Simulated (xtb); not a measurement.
Here is a job for xtb.
```
$ xtb mol.xyz --gfn 2 --opt vtight --json

# file mol.xyz
3

F     -1.14734870    -0.38559618    -0.01250562
C     -0.22114521     0.54238224     0.01269932
Cl     1.27087796    -0.14029002    -0.02669776
```

Question: Estimate the dipole moment that GFN2-xTB run with xtb returns for this input.

Answer: 1.64 D

Question: Predict the total energy at the end of the optimisation from GFN2-xTB.

Answer: -11.3094 Eh
